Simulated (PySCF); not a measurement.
How methods differ on the ionisation energy of Th(55+)

Th(55+) [Ar] 3d10 4s2 4p5 (2P) → Th(56+) [Ar] 3d10 4s2 4p4 (3P), as a difference of total energies. All numbers are calculated (PySCF 2.14, no relativity, point nucleus, in an even-tempered Gaussian basis (17 s from 7.7 bohr⁻², ratio 2.5; 11 p from 10 bohr⁻², ratio 2.5; 8 d from 18 bohr⁻², ratio 2.5; 4 f from 51 bohr⁻², ratio 2.7; 4 g from 76 bohr⁻², ratio 2.7)). Correlated levels: outer shells: [Ne] frozen; virtual orbitals above 40 to 60 times the deepest correlated orbital energy dropped. The calculations carry no spin-orbit coupling.

```csv
method,ionisation energy (eV)
UHF,3374.6
LDA,3378.4
PBE,3377.6
PBE0,3377.3
r2SCAN,3377.3
r2SCANh,3377.2
revPBE,3377.3
MP2 (outer shells),3376.2
SCS-MP2 (outer shells),3376.0
```

Spin-orbit coupling is strong in these open shells (close to jj coupling). The scalar numbers leave it out and a first-order estimate fails, so it can dominate the gap to the real levels.

The gap to the reference is mostly relativistic.

For comparison: 3445 ± 5 eV (theoretical estimate listed by NIST; NIST Atomic Spectra Database, ionization energies).
